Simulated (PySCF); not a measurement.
Isomers of C4H10O2Si2, mass 146.022 u with the commonest isotopes. Method used: PBE0/pcSseg-1 in PySCF (dipole) on a GFN2-xTB geometry, gas phase. One conformer each, none proved a minimum here; rigid rotors.

Problem. Order these by rotational constant C, smallest first.
A. `[CH3:1][O:2][C:3]1=[C:4]([CH3:5])[O:6][SiH2:7][SiH2:8]1` with C1–O2–C3–C4 163°
B. `[CH3:1][C:2](=[O:3])[Si@@H:4]1[CH2:5][C@H:6]1[O:7][SiH3:8]` with C1–C2–Si4–C5 25°, C5–C6–O7–Si8 164°
C. `[CH2:1]=[CH:2][Si@:3]([OH:4])([CH:5]=[O:6])[SiH2:7][CH3:8]` with C1–C2–Si3–O4 -14°, C2–Si3–O4–H -97°, C2–Si3–C5–O6 121°, C2–Si3–Si7–C8 -59°
D. `[CH2:1]=[CH:2][Si@@H:3]([OH:4])[C:5](=[CH2:6])[O:7][SiH3:8]` with C1–C2–Si3–O4 0°, C2–Si3–O4–H 111°, C2–Si3–C5–C6 70°, Si3–C5–O7–Si8 177°
E. `[CH:1]#[C:2][CH2:3][CH2:4][O:5][SiH2:6][O:7][SiH3:8]` with C2–C3–C4–O5 68°, C3–C4–O5–Si6 -111°, C4–O5–Si6–O7 171°, O5–Si6–O7–Si8 -47°

Solution. B (617.6 MHz), E (645.5 MHz), D (703.9 MHz), C (769.6 MHz), A (796.0 MHz).

Problem. Order these by rotational constant A, smallest first.
A. `[CH3:1][C:2](=[O:3])[Si@@H:4]1[CH2:5][C@H:6]1[O:7][SiH3:8]` with C1–C2–Si4–C5 25°, C5–C6–O7–Si8 164°
B. `[CH3:1][C:2](=[O:3])[C@@H:4]1[SiH2:5][C@H:6]1[O:7][SiH3:8]` with C1–C2–C4–Si5 -131°, Si5–C6–O7–Si8 -115°
C. `[CH:1]#[C:2][CH2:3][SiH2:4][O:5][SiH2:6][O:7][CH3:8]` with C2–C3–Si4–O5 60°, C3–Si4–O5–Si6 22°, Si4–O5–Si6–O7 50°, O5–Si6–O7–C8 177°
D. `[CH2:1]=[CH:2][Si@@H:3]([OH:4])[C:5](=[CH2:6])[O:7][SiH3:8]` with C1–C2–Si3–O4 0°, C2–Si3–O4–H 111°, C2–Si3–C5–C6 70°, Si3–C5–O7–Si8 177°
E. `[CH:1]#[C:2][CH2:3][CH2:4][O:5][SiH2:6][O:7][SiH3:8]` with C2–C3–C4–O5 68°, C3–C4–O5–Si6 -111°, C4–O5–Si6–O7 171°, O5–Si6–O7–Si8 -47°
F. `[CH2:1]=[CH:2][Si@:3]([OH:4])([CH:5]=[O:6])[SiH2:7][CH3:8]` with C1–C2–Si3–O4 -14°, C2–Si3–O4–H -97°, C2–Si3–C5–O6 121°, C2–Si3–Si7–C8 -59°

Solution. F (1572 MHz), C (2011 MHz), E (2242 MHz), D (2411 MHz), B (2550 MHz), A (2812 MHz).

Problem. Order these by out-of-plane moment Σ m c² = (Ia + Ib − Ic)/2, smallest first.
A. `[CH:1]#[C:2][CH2:3][CH2:4][O:5][SiH2:6][O:7][SiH3:8]` with C2–C3–C4–O5 68°, C3–C4–O5–Si6 -111°, C4–O5–Si6–O7 171°, O5–Si6–O7–Si8 -47°
B. `[CH3:1][C:2](=[O:3])[Si@@H:4]1[CH2:5][C@H:6]1[O:7][SiH3:8]` with C1–C2–Si4–C5 25°, C5–C6–O7–Si8 164°
C. `[CH:1]#[C:2][CH2:3][SiH2:4][O:5][SiH2:6][O:7][CH3:8]` with C2–C3–Si4–O5 60°, C3–Si4–O5–Si6 22°, Si4–O5–Si6–O7 50°, O5–Si6–O7–C8 177°
D. `[CH2:1]=[CH:2][Si@@H:3]([OH:4])[C:5](=[CH2:6])[O:7][SiH3:8]` with C1–C2–Si3–O4 0°, C2–Si3–O4–H 111°, C2–Si3–C5–C6 70°, Si3–C5–O7–Si8 177°
E. `[CH2:1]=[CH:2][Si@:3]([OH:4])([CH:5]=[O:6])[SiH2:7][CH3:8]` with C1–C2–Si3–O4 -14°, C2–Si3–O4–H -97°, C2–Si3–C5–O6 121°, C2–Si3–Si7–C8 -59°
F. `[CH3:1][C:2](=[O:3])[C@@H:4]1[SiH2:5][C@H:6]1[O:7][SiH3:8]` with C1–C2–C4–Si5 -131°, Si5–C6–O7–Si8 -115°
G. `[CH3:1][O:2][C:3]1=[C:4]([CH3:5])[O:6][SiH2:7][SiH2:8]1` with C1–O2–C3–C4 163°

Solution. G (9.90 u·Å²), F (56.86 u·Å²), B (64.73 u·Å²), A (76.39 u·Å²), E (77.56 u·Å²), C (81.37 u·Å²), D (82.06 u·Å²).

```csv
SMILES,point group,Ia (u·Å²),Ib (u·Å²),Ic (u·Å²),κ,μa (D),μb (D),μc (D)
C=C[Si@@H](O)C(=C)O[SiH3],C1,209.60,672.49,717.96,-0.94,1.53,0.63,1.03
C=C[Si@](O)(C=O)[SiH2]C,C1,321.44,490.33,656.65,-0.35,1.18,1.55,1.03
C#CCCO[SiH2]O[SiH3],C1,225.42,710.32,782.96,-0.92,1.40,0.27,0.27
C#CC[SiH2]O[SiH2]OC,C1,251.36,632.14,720.77,-0.85,1.18,0.73,0.70
CC(=O)[Si@@H]1C[C@H]1O[SiH3],C1,179.71,768.04,818.29,-0.96,0.80,1.56,1.68
COC1=C(C)O[SiH2][SiH2]1,C1,250.25,404.47,634.92,-0.26,0.28,1.52,0.32
CC(=O)[C@@H]1[SiH2][C@H]1O[SiH3],C1,198.17,688.88,773.34,-0.92,0.67,0.77,1.91
```

Time and hardware: 7 timed runs behind this (PBE0/pcSseg-1 NMR shielding; inputs of 18 atoms) took 38 to 83 s of wall time each (median 67 s), on one thread of Arm Neoverse N1 or Arm Neoverse V1. The hosts were shared with other jobs.
